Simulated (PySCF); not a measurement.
**B(NCMe)H3: computed shieldings and shifts**

B(NCMe)H3, C2H6BN.

Geometry:
```json
{"atom": "B1", "x (Å)": "0.000", "y (Å)": "0.005", "z (Å)": "-2.085"}
{"atom": "N2", "x (Å)": "-0.001", "y (Å)": "0.001", "z (Å)": "-0.554"}
{"atom": "C3", "x (Å)": "0.000", "y (Å)": "-0.002", "z (Å)": "0.597"}
{"atom": "C4", "x (Å)": "0.000", "y (Å)": "-0.005", "z (Å)": "2.043"}
{"atom": "H5", "x (Å)": "-1.033", "y (Å)": "-0.039", "z (Å)": "2.419"}
{"atom": "H6", "x (Å)": "0.487", "y (Å)": "0.905", "z (Å)": "2.422"}
{"atom": "H7", "x (Å)": "0.545", "y (Å)": "-0.884", "z (Å)": "2.417"}
{"atom": "H8", "x (Å)": "1.178", "y (Å)": "0.008", "z (Å)": "-2.419"}
{"atom": "H9", "x (Å)": "-0.589", "y (Å)": "1.025", "z (Å)": "-2.418"}
{"atom": "H10", "x (Å)": "-0.587", "y (Å)": "-1.014", "z (Å)": "-2.423"}
```

GIAO calculations in PySCF on the PBE0-D3(BJ)/def2-SVP structure: isolated species, non-relativistic, equivalent atoms averaged; basis pcSseg-1.

**Question.** Give the isotropic shieldings (ppm) with KT2, PBE0.

**Answer.** 
```json
{"atoms": "N2", "environment": "nitrogen bonded to C, B", "KT2": "40.2", "PBE0": "27.5"}
{"atoms": "C3", "environment": "carbon bonded to C, N", "KT2": "81.0", "PBE0": "71.3"}
{"atoms": "C4", "environment": "carbon bonded to C, 3 H", "KT2": "180.3", "PBE0": "182.3"}
{"atoms": "B1", "environment": "boron bonded to N, 3 H", "KT2": "136.6", "PBE0": "137.2"}
{"atoms": "H8/H9/H10", "environment": "hydrogen on a boron bonded to N", "KT2": "28.90", "PBE0": "29.14"}
{"atoms": "H5/H6/H7", "environment": "hydrogen on a carbon bonded to C", "KT2": "28.97", "PBE0": "29.08"}
{"atoms": "HOMO–LUMO gap (eV)", "environment": "–", "KT2": "5.08", "PBE0": "7.21"}
```

**Question.** And the chemical shifts, against references computed in the same way?

**Answer.** 
```
    atoms  nucleus, reference    KT2   PBE0
       N2       $^{15}$N, NH3  224.1  238.1
       C3       $^{13}$C, TMS  102.2  113.1
       C4       $^{13}$C, TMS    2.9    2.1
       B1  $^{11}$B, BF3·OEt2  -36.7  -36.4
H8/H9/H10        $^{1}$H, TMS   2.28   2.13
 H5/H6/H7        $^{1}$H, TMS   2.21   2.18
```

**Question.** Which part of the shielding of N2 depends on the functional?

**Answer.** Diamagnetic: KT2 331, PBE0 332 ppm; paramagnetic: KT2 -291, PBE0 -304 ppm. The diamagnetic part, set mainly by inner electrons, hardly moves; the paramagnetic part goes with low-lying magnetically allowed excitations and carries the spread.

**Question.** What couplings does B3LYP/pcJ-1 (spin–dipole term only in couplings to heteroatoms) give?

**Answer.** $^{1}J$(C4,H5) = 144.5, $^{1}J$(B1,H8) = 114.1, $^{1}J$(C3,C4) = 77.5, $^{1}J$(N2,C3) = -54.3, $^{1}J$(B1,N2) = -9.4, $^{2}J$(H8,H9) = -19.5, $^{2}J$(H5,H6) = -18.6, $^{2}J$(C3,H5) = -10.8, $^{2}J$(N2,H8) = 2.2, $^{3}J$(C3,H8) = 8.1, $^{3}J$(N2,H5) = -2.6 Hz (averaged over equivalent pairs; isotopes $^{13}$C, $^{1}$H, $^{11}$B, $^{15}$N).

Experimental scales use liquid or dissolved standards, which lie at an offset from isolated NH3 (liquid NH3: subtract about 20 ppm). Unscaled 15N shifts of sp2 nitrogen come out 20 to 40 ppm too high even then.

Wall times with 10 atoms in the input: PBE0/pcSseg-1 NMR shielding, 5.1 s; KT2/pcSseg-1 NMR shielding, 6 s; B3LYP/pcJ-1 indirect spin-spin coupling, 11 s. They ran on one thread (processor not recorded). The times give a sense of scale, and aren't a controlled comparison.
